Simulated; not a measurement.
Values are calculated unless marked as measured or tabulated.
Ionisation of the californium ion Cf3+, [Rn] 5f9, to Cf4+, [Rn] 5f8, under several functionals. Scalar-relativistic Kohn-Sham, spin-polarised, spherical densities, finite nucleus; open shells are filled with parallel spins first (spin-orbit coupling, left out, can overturn this in heavy ions); a radial shooting solver on a logarithmic mesh with Libxc functionals. Known Delta-SCF values: r2SCAN 37.991 eV. What does TASK exchange with Perdew-Wang LDA correlation give, and what is its highest occupied eigenvalue?

Answer. 37.376 eV by Delta-SCF; the 5f eigenvalue is -29.701 eV. NIST: 37.7 eV (semi-empirical).

Time and hardware: 8 timed runs behind this needed 0.3 to 0.35 s of wall time each (median 0.33 s), on one thread (processor not recorded).
